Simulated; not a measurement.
Starting geometry of a relaxation: C2H10OSi2 (intended: SMILES C[SiH2][Si@@H](C)O), positions of C1 and Si3 exchanged.

```xyz
15

C     -1.0786     0.6212    -0.1699
Si     0.8335     0.0124    -1.1485
Si     2.0659    -0.4761     0.1648
C     -1.7386    -0.8096     0.8298
O     -0.7914     1.9578     0.8674
H      3.0204    -0.7723    -0.3164
H      1.6647    -1.3299     0.7483
H      2.2436     0.3842     0.8423
H      1.3658     1.1404    -1.9266
H      0.5852    -1.1316    -2.0378
H     -2.0604     0.9955    -1.1985
H     -1.9148    -1.6769     0.1611
H     -2.6926    -0.5141     1.3125
H     -0.9998    -1.0876     1.6093
H     -0.5030     2.6865     0.2621
```
Charge 0, spin multiplicity 1.

The numbers are results of B3LYP (VWN5)/def2-TZVP, restricted as run, not measurements.

After 13 energy evaluations the energy has fallen by 298.3 kcal/mol and it rearranges, SMILES C[C@@H](O)[SiH2][SiH3]. Against the start: Newly counted as bonds: C1–C4 (1.87 → 1.52 Å), C1–O5 (1.72 → 1.44 Å), C1–H11 (1.47 → 1.10 Å). The end point (C1): minimum.

Final geometry:
```xyz
15

C     -1.1277     0.5337    -0.2069
Si     0.4954     0.0831    -1.1222
Si     2.2426    -0.5412     0.3261
C     -1.6975    -0.5889     0.6461
O     -0.9066     1.6567     0.6716
H      3.4371    -0.9097    -0.4759
H      1.8609    -1.7146     1.1514
H      2.6117     0.5742     1.2309
H      0.9181     1.2910    -1.8863
H      0.2393    -1.0019    -2.1094
H     -1.8772     0.8049    -0.9643
H     -1.9206    -1.4661     0.0349
H     -2.6212    -0.2617     1.1290
H     -0.9967    -0.8848     1.4292
H     -0.6577     2.4251     0.1457
```

Another start of this set ends 53.7 kcal/mol lower at this level (the intended structure, SMILES C[SiH2][Si@@H](C)O; C1). Bonds are judged by distance (1.2 times the sum of covalent radii, 1.32 for bridging hydrogen, 1.5 where pieces are held stiffly; atoms across a flat four-ring of two O, N, S or halogen bridges, and doubly bridged s-block atoms, are not joined).
